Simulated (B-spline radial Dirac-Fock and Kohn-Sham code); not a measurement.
# 3d5/2 emission of Cm⁶⁺

System: the Cm⁶⁺ ion, configuration [Rn] 5f4, inside a Watson sphere of charge -6 and radius 1.8 Å (a model of the Madelung potential; inside it an electron's potential energy is raised by 48.0 eV).

The run's input, task.json:

```json
{"items": [{
  "Z": 96,
  "q": 6,
  "cfg": [[1, 0, 2], [2, 0, 2], [2, 1, 6], [3, 0, 2], [3, 1, 6], [3, 2, 10], [4, 0, 2], [4, 1, 6], [4, 2, 10], [4, 3, 14], [5, 0, 2], [5, 1, 6], [5, 2, 10], [5, 3, 4], [6, 0, 2], [6, 1, 6]],
  "A": 247,
  "rrms": 5.8153,
  "watson": [-6, 1.8],
  "do": ["binding", "quiet", "decay"],
  "holes": ["K", "L1", "L2", "L3", "M1", "M2", "M3", "M4", "M5", "N1", "N2", "N3", "N4", "N5", "N6", "N7"]
}]}
```

Command: `python xray_run.py task.json out`

Model: a relativistic independent-particle model: LDA orbitals of the hole state, radiative multipoles to third order, Auger rates from the Coulomb interaction with a continuum orbital, Dirac-Fock energies. Program: a radial finite-basis atomic code.

```
 line  multipole  energy (eV)  rate (s⁻¹)  share (%)
M5-N3         E1       2799.1    8.79e+12       2.64
M5-N6         E1       3524.5    1.51e+13       4.53
M5-N7         E1       3538.5    2.95e+14       88.7
M5-O3         E1       3773.6    2.14e+12      0.644
M5-P3         E1       4012.3    4.55e+11      0.137
M5-O6         E1       4019.1    5.31e+11      0.159
M5-O7         E1       4020.7    1.05e+13       3.14
```

The listed lines hold 100.0 % of the radiative rate. The radiative width is 0.219 eV in the length form and 0.220 eV in the velocity form; the two differ because the transition energies are not eigenvalue differences of the potential that gave the orbitals.

Values without a named source are computed, but for edge energies of neutral atoms, which are taken from tables.
